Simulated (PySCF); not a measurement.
## Computed vibrations of [Ra(H2O)2]2+

[Ra(H2O)2]2+ (singlet). PySCF 2.14.0, RKS PBE, Ra CRENBL with ECP78, O def2-SVP, H def2-SVP; non-relativistic Hamiltonian with scalar-relativistic core potentials where named; density fitting; no spin-orbit coupling. Central differences of gradients.

```xyz
7

Ra    0.0000    0.0000    0.0000
O     0.0000    0.0000    2.7404
H     0.5413    0.5413    3.3564
H    -0.5413   -0.5413    3.3564
O     0.0000    0.0000   -2.7404
H     0.5413   -0.5413   -3.3564
H    -0.5413    0.5413   -3.3564
```

Run from Python with OMP_NUM_THREADS=2. Where DIIS fails, smearing, a level shift and second-order steps follow.
It took 17 s on 2 threads of Arm Neoverse V2, with other jobs on the host.

Question: What are the harmonic wavenumbers and infrared intensities?

Answer: Modes are labelled in D2d; negative numbers are unstable modes, those under 60 cm⁻¹ near the noise; a finer grid moves soft modes by up to 10 cm⁻¹.
| cm⁻¹ | km/mol | symmetry |
| --- | --- | --- |
| -37 | – | e |
| -37 | – | e |
| 120 | 0.0 | b1 |
| 251 | 22.0 | b2 |
| 253 | 0.0 | a1 |
| 478 | 58.2 | e |
| 478 | 58.2 | e |
| 513 | 328.8 | e |
| 513 | 328.8 | e |
| 1639 | 158.5 | b2 |
| 1640 | 0.0 | a1 |
| 3632 | 353.5 | b2 |
| 3634 | 0.0 | a1 |
| 3689 | 192.7 | e |
| 3689 | 192.7 | e |

Question: Is this a minimum?

Answer: Probably not: 2 unstable, though so soft as to be near the noise; the lowest moves the atoms so:
```
Ra  -0.03  0.05  0.00
O    0.17 -0.30  0.00
H    0.22 -0.38  0.03
H    0.22 -0.38 -0.03
O    0.17 -0.30  0.00
H    0.21 -0.37  0.09
H    0.21 -0.37 -0.09
```
